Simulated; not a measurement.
Molecule: CH₄NO (charge +1, singlet). SMILES: [NH3+]C=O
Geometry: optimised at B3LYP-D3(BJ)/def2-TZVP.

Wanted: vertical ionisation energy (to the doublet state of charge +2; each state is the SCF solution reached for its spin), in eV. Conventions: valence correlation only, UHF/UKS for unpaired electrons, spin-orbit terms neglected. No relativistic terms. 

```
level                 program  vertical ionisation energy (eV)
--------------------  -------  -------------------------------
HF/aug-cc-pVTZ        unnamed                            16.54
HF/aug-cc-pVQZ        unnamed                            16.54
SVWN5/def2-TZVPD      unnamed                            18.20
PBE/def2-TZVPD        unnamed                            17.98
r2SCAN/def2-TZVPD     unnamed                            17.92
B3LYP/def2-TZVPD      unnamed                            18.08
PBE0/def2-TZVPD       unnamed                            17.98
BHLYP/def2-TZVPD      unnamed                       (withheld)
CAM-B3LYP/def2-TZVPD  unnamed                            18.10
wB97X-V/def2-TZVPD    unnamed                            18.03
B2PLYP/def2-TZVPD     unnamed                       (withheld)
MP2/aug-cc-pVDZ       unnamed                       (withheld)
SCS-MP2/aug-cc-pVDZ   unnamed                            18.30
CCSD/aug-cc-pVDZ      unnamed                       (withheld)
```

### Question
What belongs in the gaps?

### Answer

- BHLYP/def2-TZVPD, vertical ionisation energy (eV): 17.85
- B2PLYP/def2-TZVPD, vertical ionisation energy (eV): 18.12
- MP2/aug-cc-pVDZ, vertical ionisation energy (eV): 18.41
- CCSD/aug-cc-pVDZ, vertical ionisation energy (eV): 17.88
